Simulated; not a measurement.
Telling isomers of CH8AlNSi apart by their spectra

These gas-phase data were calculated for one isomer of CH8AlNSi at BLYP-D3(BJ)/def2-SVP (harmonic, unscaled wavenumbers; equilibrium rotational constants with average atomic masses):

| Quantity | Value |
| --- | --- |
| rotational constants | 8.211, 2.111, 1.732 GHz |
| all wavenumbers above 1500 cm⁻¹ | 3431, 3042, 3010, 2941, 2177, 2136, 2126, 1878 |

Candidates:

(1) `C[SiH2][NH][AlH2]`, a singlet
(2) `[CH3][AlH][NH][SiH3]`, a singlet

Problem. Which candidate do the data belong to?

Solution. Candidate (2). 3 modes lie between 2000 and 2380 cm⁻¹, one for each Si–H bond, while (1) has 2.

The same quantities for all candidates:

```
     rotational constants (GHz)                     wavenumbers above 1500 cm⁻¹  E above the lowest, BLYP-D3(BJ)/def2-SVP (kcal/mol)
(1)         11.87, 1.807, 1.744  3432, 3040, 3032, 2949, 2167, 2126, 1906, 1888                                                  0.0
(2)         8.211, 2.111, 1.732  3431, 3042, 3010, 2941, 2177, 2136, 2126, 1878                                                  0.0
```

Harmonic stretches to hydrogen usually lie a few per cent above observed fundamentals. Each candidate is one conformer. Programs: an electronic-structure code.

Run times: 4 timed runs behind this (inputs of 12 atoms) took 44 to 83 s of wall time each, on 2 threads of Intel Xeon at 2.7 GHz. Launch command: `dft run input.yaml --threads 2 --pin off --max-ram 4350MiB --events-out events.jsonl --progress --plain --runs-dir runs`. The hosts were shared, so the times are rough. The program was a development build.
